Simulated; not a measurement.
Zr, configuration [Kr] 4d3 5s1 (not the ground configuration).

All-electron calculation, Dirac Kohn-Sham, Wu-Cohen GGA, spin-unpolarised, spherical densities, finite nucleus; open shells are shared between the two j in proportion to 2j + 1; Fermi nuclear charge, rms radius 4.2694 fm. Program: a radial shooting solver on a logarithmic mesh with Libxc functionals.

Energy parts (eV):
| part | energy |
|---|---|
| total | -97913.973 |
| kinetic | 101181.921 |
| electron-nucleus | -236398.631 |
| Hartree | 40393.074 |
| exchange-correlation | -3090.336 |

Orbitals (lengths in bohr, moments of r in powers of bohr; <r^-3> diverges for s and p1/2):
| orbital | occ. | eigenvalue (eV) | <r^2> | <r^-3> | <r> | <r^4> |
|---|---|---|---|---|---|---|
| 1s1/2 | 2 | -17811.55 | 0.001853 | - | 0.03707 | 8.877e-06 |
| 2s1/2 | 2 | -2465.490 | 0.03112 | - | 0.1623 | 0.001673 |
| 2p1/2 | 2 | -2257.386 | 0.02360 | - | 0.1387 | 0.001121 |
| 2p3/2 | 4 | -2171.512 | 0.02499 | 2035 | 0.1430 | 0.001242 |
| 3s1/2 | 2 | -401.9912 | 0.2412 | - | 0.4585 | 0.09077 |
| 3p1/2 | 2 | -324.4697 | 0.2417 | - | 0.4551 | 0.09629 |
| 3p3/2 | 4 | -310.7963 | 0.2527 | 327.9 | 0.4656 | 0.1051 |
| 3d3/2 | 4 | -173.8867 | 0.2458 | 46.45 | 0.4506 | 0.1199 |
| 3d5/2 | 6 | -171.3895 | 0.2495 | 44.48 | 0.4542 | 0.1234 |
| 4s1/2 | 2 | -52.3702 | 1.681 | - | 1.216 | 4.338 |
| 4p1/2 | 2 | -31.6676 | 2.118 | - | 1.357 | 7.304 |
| 4p3/2 | 4 | -29.9067 | 2.222 | 42.28 | 1.389 | 8.056 |
| 4d3/2 | 1.2 | -2.4048 | 7.967 | 2.166 | 2.489 | 159.3 |
| 4d5/2 | 1.8 | -2.2934 | 8.237 | 2.039 | 2.529 | 171.3 |
| 5s1/2 | 1 | -3.8718 | 17.04 | - | 3.855 | 476.8 |
| 5p1/2 | 0 | -1.1880 | 34.90 | - | 5.446 | 2226 |
| 5p3/2 | 0 | -1.1050 | 36.95 | 1.986 | 5.602 | 2498 |

The highest occupied level is 4d5/2 at -2.293 eV. Summed over all electrons, <r^2> = 62.59 bohr^2, which gives a Langevin (diamagnetic) susceptibility term of -49.6 x 10^-6 cm^3/mol.

Run time: the run behind this took 0.2 s on one thread of Arm Neoverse N1. The host was shared, so the time is rough.
